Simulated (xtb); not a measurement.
xtb was given this input:
```
$ xtb mol.xyz --gfn 2 --uhf 1 --etemp 3000 --json

# file mol.xyz
11

C     -0.57340588    -1.04248401    -0.84747629
N      0.22580332    -0.27232099    -0.07484776
C      1.57408486    -0.72022017     0.18317111
C     -0.22793319     0.90634106     0.45338122
O     -1.34568634     1.34977580     0.28262936
H     -0.19354223    -1.95873990    -1.24751590
H     -1.57037703    -0.70052078    -1.03182152
H      1.56102399    -1.68796428     0.68836733
H      2.08952465     0.00057103     0.81554840
H      2.12384536    -0.82477924    -0.75424729
H      0.53791799     1.41765245     1.05811220
```

**Question.** What does this run give for the dipole moment, partial charges in atom order, total energy (a free energy at this electronic temperature)?

**Answer.** 
The dipole moment is 4.88 D and the partial charges in atom order comes out as C1 -0.09, N2 0.00, C3 -0.06, C4 0.22, O5 -0.40, H6 0.05, H7 0.08, H8 0.07, H9 0.06, H10 0.07, H11 0.00. The total energy (a free energy at this electronic temperature) comes out as -32.806522 Ry.
